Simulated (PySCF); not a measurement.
# M06-L on Es²⁺ (einsteinium, charge +2)

Configuration: [Rn] 5f10 7p1, one real determinant (an excited configuration). Computed with PySCF 2.14 in cc-pVDZ-X2C (9s8p6d4f1g, 100 functions), with the spin-free X2C one-electron Hamiltonian (Gaussian nucleus).

```json
{"Total energy": "-33825.58 hartree", "One-electron energy": "-45738.82 hartree", "Hartree (Coulomb) energy": "12470.70 hartree", "Exchange-correlation energy": "-557.45 hartree", "⟨S²⟩": "8.7524", "⟨L²⟩": "36.019", "Sum of ⟨r⟩": "52.23 bohr", "Sum of ⟨r²⟩": "66.60 bohr²", "Traceless quadrupole moment −½Σ⟨3z² − r²⟩ along its main axis": "-7.53 e·bohr²", "Langevin diamagnetic susceptibility": "-52.7 ×10⁻⁶ cm³/mol", "Time after the integrals": "roughly 8 core-seconds"}
```

| shell | electrons | mean orbital energy (eV) | spread (eV) | rms radius, mean of both spins (bohr) |
| --- | --- | --- | --- | --- |
| 1s α | 1 | -138275.9 | 0 | 0.0136 |
| 1s β | 1 | -138275.9 | 0 | 0.0136 |
| 2s α | 1 | -26659.9 | 0 | 0.0552 |
| 2s β | 1 | -26659.9 | 0 | 0.0552 |
| 2p α | 3 | -21779.5 | 0.027 | 0.0531 |
| 2p β | 3 | -21779.4 | 0.025 | 0.0531 |
| 3s α | 1 | -6925.5 | 0 | 0.141 |
| 3s β | 1 | -6924.8 | 0 | 0.141 |
| 3p α | 3 | -5581.0 | 0.130 | 0.148 |
| 3p β | 3 | -5580.2 | 0.088 | 0.148 |
| 3d α | 5 | -4439.6 | 0.165 | 0.136 |
| 3d β | 5 | -4439.0 | 0.083 | 0.136 |
| 4s α | 1 | -1864.3 | 0 | 0.302 |
| 4s β | 1 | -1863.8 | 0 | 0.302 |
| 4p α | 3 | -1421.4 | 0.203 | 0.327 |
| 4p β | 3 | -1421.0 | 0.194 | 0.327 |
| 4d α | 5 | -989.20 | 0.279 | 0.342 |
| 4d β | 5 | -988.77 | 0.233 | 0.342 |
| 4f α | 7 | -565.57 | 0.383 | 0.334 |
| 4f β | 7 | -564.84 | 0.530 | 0.334 |
| 5s α | 1 | -444.69 | 0 | 0.615 |
| 5s β | 1 | -441.86 | 0 | 0.615 |
| 5p α | 3 | -304.10 | 0.403 | 0.692 |
| 5p β | 3 | -300.60 | 0.113 | 0.692 |
| 5d α | 5 | -158.13 | 0.726 | 0.807 |
| 5d β | 5 | -154.25 | 0.397 | 0.807 |
| 6s α | 1 | -79.772 | 0 | 1.35 |
| 6s β | 1 | -77.345 | 0 | 1.35 |
| 6p α | 3 | -45.801 | 0.266 | 1.67 |
| 6p β | 3 | -44.167 | 0.396 | 1.67 |
| 5f α | 7 | -27.572 | 0.875 | 1.19 |
| 5f β | 3 | -25.717 | 0.292 | 1.19 |
| 7p α | 1 | -12.482 | 0 | 4.23 |

⟨L²⟩ = 36.02 against 56 for a pure K term, so this real determinant mixes terms. Spin-orbit coupling, absent here, splits the open shell strongly.

Densities and radii are taken from the X2C orbitals without a picture-change correction, which distorts them close to the nucleus.
